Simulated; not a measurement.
Species: Np II. Configuration: [Rn] 5f4 6d1 7s1. Calculated with a radial shooting solver on a logarithmic mesh with Libxc functionals: scalar-relativistic Kohn-Sham, PBE, spin-polarised, spherical densities, finite nucleus; open shells are filled with parallel spins first (spin-orbit coupling, left out, can overturn this in heavy ions); Fermi nuclear charge, rms radius 5.7436 fm.

Normalised radial functions P(r) = r R(r), r in bohr:

r            6s up    5f up
0.0007404   0.0572   0.0000
0.001012    0.0698   0.0000
0.001393    0.0844   0.0000
0.001903    0.0997   0.0000
0.002621    0.1152   0.0000
0.003609    0.1279   0.0000
0.004931    0.1333   0.0000
0.00679     0.1256   0.0000
0.009351    0.0965   0.0001
0.01277     0.0410   0.0003
0.01759    -0.0432   0.0009
0.02403    -0.1354   0.0028
0.0331     -0.1967   0.0080
0.04558    -0.1609   0.0216
0.06227     0.0007   0.0525
0.08575     0.2164   0.1175
0.1181      0.2609   0.2274
0.1613     -0.0108   0.3604
0.2222     -0.3587   0.4456
0.3035     -0.2463   0.3601
0.418       0.3293   0.0326
0.5756      0.5378  -0.4378
0.7864     -0.0830  -0.8037
1.083      -0.8617  -0.8997
1.48       -0.9676  -0.7475
2.038      -0.5474  -0.4883
2.806      -0.1685  -0.2575
3.833      -0.0278  -0.1104
5.279      -0.0019  -0.0337
7.27       0.0000  -0.0066
9.932      0.0000  -0.0007

6s up: eigenvalue -56.899 eV, 5 radial nodes at r = 0.0151, 0.0622, 0.160, 0.352, 0.763 bohr, <r> = 1.44 bohr, 90 % of the charge inside 2.04 bohr. 5f up: eigenvalue -11.295 eV, 1 radial node at r = 0.428 bohr, <r> = 1.39 bohr, 90 % of the charge inside 2.26 bohr.

Time and hardware: the calculation behind this took 0.31 s of wall time on one thread (processor not recorded).
